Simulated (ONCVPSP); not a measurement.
# potassium: ONCV pseudisation with PBEsol, scalar-relativistic reference atom.

ONCVPSP 4.0.1 was run on this input:

```
# ATOM AND REFERENCE CONFIGURATION
# atsym  z   nc   nv     iexc    psfile
  K 19.00    3    4  -116133      upf
#
#   n    l    f
    1    0    2.00
    2    0    2.00
    2    1    6.00
    3    0    2.00
    3    1    6.00
    3    2    0.50
    4    0    0.50
#
# PSEUDOPOTENTIAL AND OPTIMIZATION
# lmax
    2
#
#   l,   rc,      ep,       ncon, nbas, qcut
    0    2.40    0.00    4    7    5.30
    1    2.25    0.00    4    7    7.20
    2    4.00    0.00    4    8    2.50
#
# LOCAL POTENTIAL
# lloc, lpopt,  rc(5),   dvloc0
    4    5    1.60    1.00
#
# VANDERBILT-KLEINMAN-BYLANDER PROJECTORs
# l, nproj, debl
    0    3    2.40
    1    1    3.60
    2    3    2.90
#
# MODEL CORE CHARGE
# icmod, fcfact, rcfact
    3    4.75    1.10
#
# LOG DERIVATIVE ANALYSIS
# epsh1, epsh2, depsh
   -3.00    5.00    0.02
#
# OUTPUT GRID
# rlmax, drl
    6.00    0.01
#
# TEST CONFIGURATIONS
# ncnf
    4
# nvcnf
#   n    l    f
    4
    3    0    2.00
    3    1    6.00
    3    2    0.00
    4    0    1.00
#
    4
    3    0    2.00
    3    1    6.00
    3    2    0.00
    4    0    0.00
#
    4
    3    0    2.00
    3    1    6.00
    3    2    0.00
    4    0    0.50
#
    4
    3    0    2.00
    3    1    5.00
    3    2    0.00
    4    0    1.00
#
```

Command:

```bash
oncvpsp.x < K.dat > K.out
```

The program printed (shortened: citation, most of the input echo, consistency checks and plot data are left out):

```
ONCVPSP  (Optimized Norm-Conservinng Vanderbilt PSeudopotential)
scalar-relativistic version 4.0.1

#   n    l    f        energy (Ha)
    1    0    2.00    -1.2929515E+02
    2    0    2.00    -1.3006031E+01
    2    1    6.00    -1.0324895E+01
    3    0    2.00    -1.3339352E+00
    3    1    6.00    -7.2859993E-01
    3    2    0.50    -1.4191234E-02
    4    0    0.50    -1.0344522E-01

Reference configufation results
  iterations    36
  all-electron total energy (Ha)   -6.01240230D+02

Begin loop to  construct optimized pseudo wave functions
and semi-local pseudopoentials for all angular momenta

   Wellstate for l =  0  n =  6
     eigenvalue =   2.2966
     asymptotic potential =   2.7966
     half-point radius =  4.3950

Calculating optimized projector #   1

 for l=   0

    Fraction of norm inside rc  0.974242
    Optimizing pswf for qcut=   5.30 a_B^-1,  ecut=  14.03 Ha
    Residual kinetic energy error=  9.73D-08 Ha

    Energy error per electron        Cutoff
         Ha          eV             Ha
         0.01000     0.27211        3.35
         0.00100     0.02721        4.62
         0.00010     0.00272        6.60
         0.00001     0.00027       10.53

Calculating optimized projector #   2

 for l=   0

    Fraction of norm inside rc  0.055254
    Optimizing pswf for qcut=   5.30 a_B^-1,  ecut=  14.03 Ha
    Residual kinetic energy error=  3.25D-07 Ha

    Energy error per electron        Cutoff
         Ha          eV             Ha
         0.01000     0.27211        2.16
         0.00100     0.02721        3.54
         0.00010     0.00272        8.15
         0.00001     0.00027       11.11

Calculating optimized projector #   3

 for l=   0

    Fraction of norm inside rc  0.157507
    Optimizing pswf for qcut=   5.30 a_B^-1,  ecut=  14.03 Ha
    Residual kinetic energy error=  1.11D-04 Ha

    Energy error per electron        Cutoff
         Ha          eV             Ha
         0.01000     0.27211        5.85
         0.00100     0.02721       10.71
         0.00010     0.00272       14.30
         0.00001     0.00027       29.88

Calculating optimized projector #   1

 for l=   1

    Fraction of norm inside rc  0.904057
    Optimizing pswf for qcut=   7.20 a_B^-1,  ecut=  25.90 Ha
    Residual kinetic energy error=  5.88D-09 Ha

    Energy error per electron        Cutoff
         Ha          eV             Ha
         0.01000     0.27211        9.12
         0.00100     0.02721       12.67
         0.00010     0.00272       15.69
         0.00001     0.00027       18.49

   Wellstate for l =  2  n =  8
     eigenvalue =   2.8858
     asymptotic potential =   3.3858
     half-point radius =  6.7852

   Wellstate for l =  2  n = 10
     eigenvalue =   5.7858
     asymptotic potential =   6.2858
     half-point radius =  6.2756

Calculating optimized projector #   1

 for l=   2

    Fraction of norm inside rc  0.123269
    Optimizing pswf for qcut=   2.50 a_B^-1,  ecut=   3.12 Ha
    Residual kinetic energy error=  5.42D-04 Ha

    Energy error per electron        Cutoff
         Ha          eV             Ha
         0.01000     0.27211        1.72
         0.00100     0.02721        2.82
         0.00010     0.00272       10.27
         0.00001     0.00027       70.21

Calculating optimized projector #   2

 for l=   2

    Fraction of norm inside rc  0.221911
    Optimizing pswf for qcut=   2.50 a_B^-1,  ecut=   3.12 Ha
    Residual kinetic energy error=  1.49D-01 Ha

    Energy error per electron        Cutoff
         Ha          eV             Ha
         0.01000     0.27211        4.53
         0.00100     0.02721        6.35
         0.00010     0.00272        8.82
         0.00001     0.00027       17.44

Calculating optimized projector #   3

 for l=   2

    Fraction of norm inside rc  0.182188
    Optimizing pswf for qcut=   2.50 a_B^-1,  ecut=   3.12 Ha
    Residual kinetic energy error=  1.67D+00 Ha

    Energy error per electron        Cutoff
         Ha          eV             Ha
         0.01000     0.27211        9.40
         0.00100     0.02721       13.54
         0.00010     0.00272       23.89
         0.00001     0.00027       28.08

Construct Vanderbilt / Kleinmman-Bylander projectors

B matrix Hermiticity error, ll=   0
   1   2    4.1184E-05
   1   3    1.9745E-04
   2   3   -4.7488E-05

  Orthonormal projector coefficients  7.4464E+00  1.4524E+00  2.8293E-01

B matrix Hermiticity error, ll=   2
   1   2    1.9390E-05
   1   3   -2.0341E-07
   2   3   -2.3494E-05

  Orthonormal projector coefficients  2.4679E+00  7.9700E-01 -4.6342E-01

Model core correction analysis
  based on d2Exc/dn_idn_j

d2excae - all-electron derivatives

   -3.707332D-02   -3.273710D-02   -1.532568D-03   -1.899689D-03
   -3.273766D-02   -3.071096D-02   -1.895521D-03   -3.025984D-03
   -1.532613D-03   -1.895498D-03   -2.652720D-02   -1.653958D-02
   -1.896521D-03   -3.018437D-03   -1.659481D-02   -4.755988D-02

d2excps - pseudofunction derivatives with no core correction

   -4.380051D-02   -3.451267D-02   -8.280210D-04   -2.337790D-03
   -3.451307D-02   -3.270872D-02   -1.481259D-03   -3.097274D-03
   -8.279976D-04   -1.481228D-03   -2.676457D-02   -1.685676D-02
   -2.335249D-03   -3.090311D-03   -1.690876D-02   -4.740724D-02

rms 2nd derivative error    1.896715E-03

rmatch, rhocmatch    0.6705    7.3058

Teter function model core charge with specified parameters

d2excps - pseudofunction derivatives with core correction

   -3.785564D-02   -3.286486D-02   -8.273267D-04   -1.997519D-03
   -3.286509D-02   -3.220880D-02   -1.481434D-03   -3.000919D-03
   -8.273034D-04   -1.481404D-03   -2.676458D-02   -1.685670D-02
   -1.994545D-03   -2.993951D-03   -1.690870D-02   -4.738787D-02

rms 2nd derivative error    5.321722E-04

Pseudoatom total energy  -28.490082

Diagnostic tests using Vanderbilt-Kleinman-Bylander pseudopotentials
  1 or more projectors used as specified by nproj input data

   l    rcore       rmatch      e in        delta e   norm test  slope test

   0   2.4119016   2.4851321  -1.3339352   0.0000010   1.0000589   1.0000508
   0   2.4119016   2.4851321  -0.1034452   0.0000003   1.0000105   1.0000081
   0   2.4119016   2.4851321   2.2965548   0.0000031   1.0002168   1.0002168

   1   2.2583008   2.3268677  -0.7285999  -0.0000005   0.9999981   1.0000008

   2   4.0104023   4.1321668  -0.0141912   0.0000001   0.9999996   1.0000017
run_diag: lschvkbbe ERROR   2   6   2  60  2.88580877E+00  3.22438965E+00
   2   4.0104023   4.1321668   2.8858088   0.3385809   0.1875026   0.6586710
run_diag: lschvkbbe ERROR   3   7   2  60  5.78580877E+00  6.41438964E+00
   2   4.0104023   4.1321668   5.7858088   0.6285809   2.3100556   0.4830334

 Testing for bound ghosts
   n   l    E NL Schr. Eq   E Basis Diag.   E Cutoff

   1   0       -1.333934       -1.333934     45.50
   2   0       -0.103445       -0.069361     45.50

   2   1       -0.728600       -0.728587     30.51

   3   2       -0.014191       -0.000705     27.44

 Testing for highly-localized positive-energy ghosts
       l    <radius>/rc     E Basis Diag.   E Cutoff

       0        0.455336       13.836245     45.50  WARNING - GHOST(+)

       2        0.988231        6.552856     27.44  WARNING - GHOST(+)

Test configuration 0

   n   l     f        eae           eps        diff
   1   0  2.0000 -129.29514801
   2   0  2.0000  -13.00603062
   2   1  6.0000  -10.32489535
   3   0  2.0000   -1.33393517   -1.33393421    9.56D-07
   3   1  6.0000   -0.72859993   -0.72860047   -5.36D-07
   3   2  0.5000   -0.01419123   -0.01419116    7.81D-08
   4   0  0.5000   -0.10344522   -0.10344487    3.47D-07

    Total energies and differences
      AE_ref= -6.01240230D+02  AE_tst= -6.01240230D+02  dif=  0.00D+00
      PS_ref= -2.84900820D+01  PS_tst= -2.84900820D+01  dif= -8.46D-13
      PSP excitation error=  8.46D-13

Test configuration 1

runconfig: WARNING lschfb convergence ERROR n,l,iter=   3   2  25

Test configuration 2

   n   l     f        eae           eps        diff
   1   0  2.0000 -129.48051461
   2   0  2.0000  -13.19228426
   2   1  6.0000  -10.51103545
   3   0  2.0000   -1.51914724   -1.51699795    2.15D-03
   3   1  6.0000   -0.91246695   -0.91049470    1.97D-03

    Total energies and differences
      AE_ref= -6.01240230D+02  AE_tst= -6.01129646D+02  dif=  1.11D-01
      PS_ref= -2.84900820D+01  PS_tst= -2.83796587D+01  dif=  1.10D-01
      PSP excitation error=  1.61D-04

Test configuration 3

   n   l     f        eae           eps        diff
   1   0  2.0000 -129.35943012
   2   0  2.0000  -13.07142395
   2   1  6.0000  -10.39018018
   3   0  2.0000   -1.39933317   -1.39712715    2.21D-03
   3   1  6.0000   -0.79362445   -0.79175881    1.87D-03
   4   0  0.5000   -0.15429955   -0.15412904    1.71D-04

    Total energies and differences
      AE_ref= -6.01240230D+02  AE_tst= -6.01225063D+02  dif=  1.52D-02
      PS_ref= -2.84900820D+01  PS_tst= -2.84749627D+01  dif=  1.51D-02
      PSP excitation error=  4.86D-05

Test configuration 4

   n   l     f        eae           eps        diff
   1   0  2.0000 -129.83398259
   2   0  2.0000  -13.52640298
   2   1  6.0000  -10.84766201
   3   0  2.0000   -1.77649495   -1.77700240   -5.07D-04
   3   1  5.0000   -1.15266803   -1.14928062    3.39D-03
   4   0  1.0000   -0.31557152   -0.31526794    3.04D-04

    Total energies and differences
      AE_ref= -6.01240230D+02  AE_tst= -6.00369706D+02  dif=  8.71D-01
      PS_ref= -2.84900820D+01  PS_tst= -2.76219233D+01  dif=  8.68D-01
      PSP excitation error=  2.37D-03
```

The run took about 5 s on one core of a shared server CPU.
